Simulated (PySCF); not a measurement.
Species: C6H8NP.
Bonds: C1–C2, C2–C3 (aromatic), C3–N4 (aromatic), N4–P5 (aromatic), P5–C6 (aromatic), C6–C7, C6–C8 (aromatic), C2–C8 (aromatic). Hydrogens: H9, H10, H11 on C1; H12 on C3; H13, H14, H15 on C7; H16 on C8.

The calculation used PySCF, PBE0-D3(BJ)/def2-SVP geometry optimisation, gas phase.

(1) List the bond lengths and angles at this level.

Answers

(1) 
```
                  bond  length (pm)
                 C1–C2        150.0
                 C2–C3        140.9
                 C3–N4        131.6
                 N4–P5        165.0
                 P5–C6        174.6
                 C6–C7        150.2
                 C6–C8        139.9
                 C2–C8        139.6
 C1–H9, C1–H10, C1–H11        110.1
                C3–H12        110.2
C7–H13, C7–H14, C7–H15        110.2
                C8–H16        109.9
```

Bonds in one row agree within 1 pm and their mean is given. A selection of angles:
```
   angle  degrees
C1–C2–C3    119.8
C1–C2–C8    120.6
C3–C2–C8    119.6
C2–C3–N4    126.1
C3–N4–P5    125.1
N4–P5–C6    103.8
P5–C6–C7    119.3
P5–C6–C8    120.6
C7–C6–C8    120.1
C2–C8–C6    124.7
```

Of the pairs four or more bonds apart, H11···H12 is among the closest relative to their van der Waals radii: 2.39 Å, 100 % of the sum of Bondi's values. The C–C distances run from 1.396 Å (C2–C8, aromatic) to 1.502 Å (C6–C7, drawn single), a spread of 0.106 Å. P5 (phosphorus bonded to C and N) is bent (angle 103.8°). The 6-membered ring C2–C3–N4–P5–C6–C8 has internal angles of 103.8° to 126.1°; it is planar, 0.00 Å rms from its mean plane, widest ring torsion 1°. The 8 heavy atoms lie in one plane (0.008 Å rms).

Stationary, but not proved a minimum.

The PBE0-D3(BJ)/def2-SVP geometry optimisation behind this (16 atoms in its input) needed 84 s of wall time on one thread of Intel Xeon Platinum 8375C, with a peak memory of 0.63 GiB. The host was shared with other jobs.
